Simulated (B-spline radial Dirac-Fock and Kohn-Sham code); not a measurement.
**The L2-M45M45 Auger spectrum of Lr³⁶⁺**

System: Lr³⁶⁺, configuration [Kr] 4d10 4f14 5s2 5p5.

Calculated with a radial B-spline solver, using Dirac-Fock (average of configuration) total-energy differences with a finite nucleus, the Breit interaction including its frequency dependence, and self-energy and vacuum-polarisation corrections. The two-hole levels come from diagonalising the Coulomb interaction among the jj configurations; intensities are independent-particle Coulomb rates. Kinetic energies are from the vacuum level. The model has no electron correlation. Open outer shells are spectators and are not coupled to the holes.

```tsv
kinetic energy (eV)	J	leading jj holes (weight)	leading LS term (weight)	intensity (%)
17387.8	0	M4M4 (1.00)	³P0 (0.56)	1.6
17422.8	2	M4M4 (1.00)	³F2 (0.65)	18.1
17711.6	4	M4M5 (1.00)	¹G4 (0.83)	67.3
17712.7	1	M4M5 (1.00)	³P1 (1.00)	1.0
17719.4	2	M4M5 (1.00)	³P2 (0.51)	1.3
17733.7	3	M4M5 (1.00)	³F3 (1.00)	8.3
17989.4	0	M5M5 (1.00)	¹S0 (0.56)	0.1
18019.6	2	M5M5 (1.00)	¹D2 (0.48)	1.5
18032.0	4	M5M5 (1.00)	³F4 (0.83)	0.8
```

The strongest line, by its leading LS label ¹G4, lies at 17711.6 eV. The mean weight of the leading component is 1.00 in jj and 0.71 in LS coupling, so jj labels describe these levels better.
